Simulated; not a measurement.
C₂H₁₁AlOSi, SMILES `[CH3][AlH-]([CH3])[OH+][SiH3]`. Total charge 0; spin multiplicity 1. The geometry is a stationary point of PBE0-D4/def2-TZVP. It is one conformer, not always the lowest.

```xyz
16

C    -0.317   -2.148   -0.671
Al   -0.029   -0.549    0.433
C     1.573   -0.415    1.562
O     0.115    0.946   -0.842
Si   -1.123    2.105   -0.654
H     0.566   -2.400   -1.268
H    -0.530   -3.024   -0.049
H    -1.160   -2.035   -1.360
H    -1.362    0.233    0.956
H     2.490   -0.635    1.004
H     1.690    0.576    2.011
H     1.536   -1.135    2.388
H     0.794    1.107   -1.501
H    -1.048    2.754    0.668
H    -2.441    1.525   -0.969
H    -0.755    3.094   -1.707
```

Task: What is the dipole moment at r2SCAN/def2-TZVPP? (Best estimate.)

Result: the program gave: 3.33 D, with components (0.73, 2.28, -2.31) D in this frame, pointing from negative to positive charge.

Task: And with PBE, B3LYP, ωB97M-V? (Estimate.)

Result: Computed: PBE 3.21 D, B3LYP 3.39 D, ωB97M-V 3.44 D.

Task: Give the Mulliken charges with r2SCAN, B3LYP, ωB97M-V in def2-TZVPP. (Best estimate.)

Result: The calculation gave: 
```json
{"atom": "C1", "r2SCAN": "-0.40", "B3LYP": "-0.47", "ωB97M-V": "-0.55"}
{"atom": "Al2", "r2SCAN": "0.54", "B3LYP": "0.52", "ωB97M-V": "0.50"}
{"atom": "C3", "r2SCAN": "-0.40", "B3LYP": "-0.47", "ωB97M-V": "-0.55"}
{"atom": "O4", "r2SCAN": "-0.27", "B3LYP": "-0.24", "ωB97M-V": "-0.23"}
{"atom": "Si5", "r2SCAN": "0.41", "B3LYP": "0.39", "ωB97M-V": "0.26"}
{"atom": "H6", "r2SCAN": "0.05", "B3LYP": "0.07", "ωB97M-V": "0.09"}
{"atom": "H7", "r2SCAN": "0.06", "B3LYP": "0.08", "ωB97M-V": "0.10"}
{"atom": "H8", "r2SCAN": "0.05", "B3LYP": "0.07", "ωB97M-V": "0.10"}
{"atom": "H9", "r2SCAN": "-0.23", "B3LYP": "-0.23", "ωB97M-V": "-0.19"}
{"atom": "H10", "r2SCAN": "0.05", "B3LYP": "0.07", "ωB97M-V": "0.09"}
{"atom": "H11", "r2SCAN": "0.05", "B3LYP": "0.07", "ωB97M-V": "0.10"}
{"atom": "H12", "r2SCAN": "0.06", "B3LYP": "0.08", "ωB97M-V": "0.10"}
{"atom": "H13", "r2SCAN": "0.21", "B3LYP": "0.19", "ωB97M-V": "0.19"}
{"atom": "H14", "r2SCAN": "-0.04", "B3LYP": "-0.03", "ωB97M-V": "0.01"}
{"atom": "H15", "r2SCAN": "-0.04", "B3LYP": "-0.03", "ωB97M-V": "0.01"}
{"atom": "H16", "r2SCAN": "-0.08", "B3LYP": "-0.08", "ωB97M-V": "-0.03"}
```

B3LYP here is the variant with VWN-RPA as its local correlation; programs differ in this.

Wall times of runs on this molecule (16 atoms): PBE0-D4/def2-TZVPP single point, 5.5 s; B97M-V/def2-TZVPP single point, 13 s; wB97M-V/def2-TZVPP single point, 19 s; PBE0-D4/def2-TZVP relaxation, 59 s; PBE0-D4/def2-TZVP vibrational analysis, 5.6 min. They ran on 4 threads of Arm Neoverse V2. The hosts were shared, and the program was a development build.
